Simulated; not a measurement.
`F[SiH2]CC[SiH3]` + `O[CH2][Zn][F]` → `O[SiH2]CC[SiH3]` + `F[CH2][Zn][F]`  (redistribution)

Isolated molecules relaxed with PBE0-D4/def2-TZVP; ΔE leaves out vibrations. CCSD(T)/CBS adds triple-zeta CCSD(T) − MP2 to the extrapolated MP2 energy (def2 sets, frozen cores). Functionals use def2-TZVPP. B3LYP here is the variant with VWN-RPA as its local correlation; programs differ in this. Scalar relativity is left out up to krypton. Each species was taken in one conformer, which may not be the lowest.

Task: Is it downhill or uphill in electronic energy at CCSD(T)/CBS, and by how much? (Estimate.)

Result: the program gave: Uphill: ΔE = +39.0 kJ/mol.

Task: What do these levels give: BLYP-D4, r2SCAN0-D4, CAM-B3LYP-D4, PBE, PBE0, B3LYP, r2SCANh, CAM-B3LYP, HF/def2-SVP, MP2/def2-SVP, CCSD(T)/def2-TZVPP, MP2/def2-QZVPP? (Best estimate.)

Result: Computed: BLYP-D4 36.2, r2SCAN0-D4 36.7, CAM-B3LYP-D4 35.2, PBE 38.5, PBE0 37.9, B3LYP 38.6, r2SCANh 37.4, CAM-B3LYP 36.8, HF/def2-SVP 36.4, MP2/def2-SVP 39.5, CCSD(T)/def2-TZVPP 37.4, MP2/def2-QZVPP 41.3 kJ/mol.

Task: What do rigid-rotor, harmonic-oscillator terms from PBE0-D4/def2-TZVP frequencies (298.15 K, 1 bar) make of the CCSD(T)/CBS value? (Estimate.)

Result: the program gave: ΔZPE = -2.1 kJ/mol, ΔH = +36.6 kJ/mol, ΔS = -8 J/(mol·K), ΔG = +39.0 kJ/mol. Modes under 50 cm⁻¹ make the entropy rough.

Largest T1 diagnostic among the species: 0.016.

Leaving LDA and LC-ωPBE aside and taking each functional with its dispersion term where it has one, the values, not all of them listed here, spread over 3.5 kJ/mol, from ωB97M-V to B2PLYP.

Wall-clock times of runs on species here (6 to 15 atoms): BLYP-D4/def2-TZVPP single point (4 runs), 1.1 to 3.6 s each on 2 to 4 threads, plus one NVIDIA H100 GPU for one of the runs; CCSD(T)/def2-TZVPP single point (2 runs), 15 s to 2.9 min each on 2 to 4 threads, plus one NVIDIA H100 GPU for one of the runs. They ran on various AMD EPYC and Arm Neoverse processors. The hosts and some GPUs were shared, so the times are rough. The program was a development build.
